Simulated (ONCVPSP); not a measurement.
## Building the ONCV potential for Cm (Z = 96) (PBE, scalar-relativistic).

| Quantity | Value |
| --- | --- |
| Element | Cm (Z = 96) |
| Generator | ONCVPSP 4.0.1 |
| Type | optimised norm-conserving Vanderbilt (ONCV) |
| Functional | PBE |
| Relativity | scalar-relativistic |
| Frozen core | [Xe] 4f14 5d10 |
| Valence charge | 18 |
| Reference configuration | 5f7 6s2 6p6 6d1 7s2 |
| Partial waves | 6s+7s: rc 2.30 bohr, ncon 4, nbas 7, qcut 6 1/bohr, 2 projectors; 6p: rc 2.00 bohr, ncon 3, nbas 6, qcut 7 1/bohr, 2 projectors, debl 2.5 Ha; 6d: rc 3.50 bohr, ncon 4, nbas 8, qcut 5.3 1/bohr, 2 projectors, debl 2.7 Ha; 5f: rc 1.25 bohr, ncon 4, nbas 9, qcut 14.8 1/bohr, 1 projector |
| Local potential | polynomial inside 1.10 bohr (lpopt 5, dvloc0 -1 Ha) |
| Core correction | Teter function, fcfact 3.5, rcfact 1.35 |

What the tests gave:

```json
{
  "Cutoffs needed": "73 Ha and 84 Ha (the cutoffs (Ha) at which the residual kinetic energy of the hardest occupied pseudo-wave falls to 1 and 0.1 mHa per electron)",
  "Ghost test": "ghosts flagged at negative energy: s at -274.9 eV, p at -61.9 eV; GHOST(+) flagged for d at 64.5 eV; a true bound ghost makes a file unfit for plane-wave use",
  "Configuration tests": "1 of 4 tests not solved or not reliable",
  "rms error of d²Exc/dni dnj": "4.22 mHa without and 1.56 mHa with the model core"
}
```

Generation and tests took about 7.1 s on one core of a shared server CPU.
